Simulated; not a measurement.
Species: Ba7+. Configuration: [Kr] 4d9 5s2 5p2 (not the ground configuration). Method: scalar-relativistic Kohn-Sham, LDA (Slater exchange, Perdew-Wang correlation), spin-polarised, spherical densities, finite nucleus; open shells are filled with parallel spins first (spin-orbit coupling, left out, can overturn this in heavy ions); Fermi nuclear charge, rms radius 4.8378 fm; computed with a radial shooting solver on a logarithmic mesh with Libxc functionals.

Unscreened Slater integrals over Kohn-Sham orbitals (hartree). They are taken over the spin-up orbitals.

| integral | value |
|---|---|
| F0(5p,5p) | 0.55906 |
| F2(5p,5p) | 0.30520 |
| F0(5p,5s) | 0.58340 |
| G1(5p,5s) | 0.39784 |
| F0(5p,4d) | 0.68403 |
| F2(5p,4d) | 0.21966 |
| G1(5p,4d) | 0.066304 |
| G3(5p,4d) | 0.065442 |
| F0(5p,4p) | 0.69388 |
| F2(5p,4p) | 0.20271 |
| G0(5p,4p) | 0.042502 |
| G2(5p,4p) | 0.055578 |
| F0(5s,5s) | 0.61278 |
| F0(5s,4d) | 0.73762 |
| G2(5s,4d) | 0.090151 |
| F0(5s,4p) | 0.74932 |
| G1(5s,4p) | 0.063325 |
| F0(4d,4d) | 1.1549 |
| F2(4d,4d) | 0.58912 |
| F4(4d,4d) | 0.39436 |
| F0(4d,4p) | 1.2072 |
| F2(4d,4p) | 0.61980 |
| G1(4d,4p) | 0.78857 |
| G3(4d,4p) | 0.49294 |
| F0(4p,4p) | 1.2687 |
| F2(4p,4p) | 0.66626 |

Derived for the open shells (J is the average intra-shell exchange parameter used in DFT+U). 4d: Racah B = F2/49 - 5 F4/441 = 0.007552 hartree, C = 35 F4/441 = 0.03130 hartree, C/B = 4.14, F4/F2 = 0.669, J = (F2 + F4)/14 = 0.07025 hartree. 5p: J = F2/5 = 0.06104 hartree.

Time and hardware: the calculation behind this took 0.29 s on one thread (processor not recorded).
